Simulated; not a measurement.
`C[Se][GaH][Cl]` + H–F → `C[Se][GaH][F]` + HCl at 298.15 K and 1 bar (ligand exchange at a Ga–Cl bond).

Calculated with an electronic-structure code (gas phase, PBE0-D4/def2-TZVP geometries, no zero-point term in ΔE). CCSD(T)/CBS adds triple-zeta CCSD(T) − MP2 to the extrapolated MP2 energy (def2 sets, frozen cores). This one scheme is used for every species. For Ga, Se outer-core shells are correlated without core-valence functions, which leaves a few kJ/mol of doubt a bond. Scalar relativity is left out up to krypton. One conformer a species, not always the lowest.

| species | CCSD(T)/CBS energy (Eh) | H − E (kJ/mol) | S (J/(mol·K)) |
| --- | --- | --- | --- |
| `C[Se][GaH][Cl]` | -4824.97287 | 143.1 | 374.1 |
| H–F | -100.39570 | 33.5 | 173.6 |
| `C[Se][GaH][F]` | -4464.97288 | 144.5 | 358.7 |
| HCl | -460.38127 | 26.6 | 186.8 |

H − E and S are ideal-gas, rigid-rotor, harmonic terms from PBE0-D4/def2-TZVP, for one conformer and one mirror image of each species. 1 Eh = 2625.50 kJ/mol, R = 8.31446 J/(mol·K).

By hand: ΔE, ΔH, ΔS and ΔG.

ΔE = (-4464.97288) + (-460.38127) − (-4824.97287) − (-100.39570) = 0.01442 Eh = 37.9 kJ/mol. Δ(H − E) = 144.5 + 26.6 − 143.1 − 33.5 = -5.5, so ΔH = 32.4 kJ/mol. ΔS = 358.7 + 186.8 − 374.1 − 173.6 = -2.2 J/(mol·K). ΔG = 32.4 − 298.15 × (-2.2)/1000 = 33.1 kJ/mol.

By hand: the equilibrium constant, and the temperature at which ΔG would vanish if ΔH and ΔS stayed fixed.

log₁₀ K = −ΔG/(RT ln 10) = -5.8. ΔH and −TΔS have one sign here, so there is no such temperature.

The number of gas molecules stays the same, so ΔS is small and ΔH decides. A doubt of 5 kJ/mol in ΔE shifts log₁₀ K by 0.9 here. Other conformers and mirror images would add mixing entropy, several J/(mol·K) or more a flexible species. Modes under 60 cm⁻¹, often nearly free rotors, make the harmonic entropy too high. These are equilibria of isolated gas molecules and say nothing of rates. Largest T1 diagnostic: 0.012 (customary marks: 0.02 for closed shells, 0.045 for open ones).

ΔS is within the doubt of such terms, so its sign, and with it that verdict, could turn.

Wall times of runs on species here (2 to 8 atoms): PBE0-D4/def2-TZVP relaxation (4 runs), 0.65 s to 2 min each on 2 to 4 threads, plus one NVIDIA H100 GPU for one of the runs; PBE0-D4/def2-TZVP vibrational analysis (4 runs), 1.2 s to 2.2 min each on 2 to 4 threads, plus one NVIDIA H100 GPU for one of the runs. The processor was AMD EPYC 7R13 (where recorded). Some hosts and some GPUs were shared, and the program was a development build.
